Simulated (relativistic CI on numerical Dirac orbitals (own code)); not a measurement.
# Rn55+: q coefficients and field-shift factors

Calculated at this level of theory: Dirac-Coulomb-Breit CI, separate exchange-only KLI orbitals for each configuration, derivatives by finite differences, unscaled Slater integrals, QED left out (own radial code, finite nucleus).

Configurations in the expansion (outside the closed core [Ar] 3d10): 4s2.4p, 4s.4p2, 4s2.4d, 4p3, 4s2.4f, 4s.4p.4d, 4s.4p.4f, 4p.4d2. Levels of other configurations are missing.

With x = (α/α₀)² − 1 an excitation energy changes as ω = ω₀ + qx; K = 2q/ω₀ is the relative enhancement. Terms are leading LS components, so labels can repeat. The field-shift factor is F = δν/δ⟨r²⟩ for the transition from the lowest level.

Lowest level 4s2.4p 2P°_1/2.

```tsv
Level	ω₀ (cm⁻¹)	q (cm⁻¹)	K	F (GHz/fm²)
4s.4p2 4P_1/2	1073711	263300	0.49	-7040
4s2.4p 2P°_3/2	1767405	2.332e+06	2.64	-785
4s.4p2 4P_3/2	2691061	2.572e+06	1.91	-7730
4s.4p2 2D_5/2	2784802	2.58e+06	1.85	-7690
4s.4p2 2D_3/2	2916662	2.573e+06	1.76	-7440
4s.4p2 2P_1/2	2941188	2.568e+06	1.75	-7760
4s2.4d 2D_3/2	3451537	2.44e+06	1.41	-1060
4s2.4d 2D_5/2	3798687	2.839e+06	1.49	-865
4p3 2P°_3/2	3958816	2.834e+06	1.43	-14400
4s.4p.4d 4F°_3/2	4267828	2.665e+06	1.25	-7800
4s.4p.4d 4F°_5/2	4351992	2.687e+06	1.23	-7750
4s.4p.4d 4D°_1/2	4493021	2.694e+06	1.2	-7740
4s.4p.4d 4D°_3/2	4512799	2.713e+06	1.2	-7890
```

At this charge energies of transitions that change n are usually good to better than 1 %, and those within a shell (Δn = 0) to a few per cent.
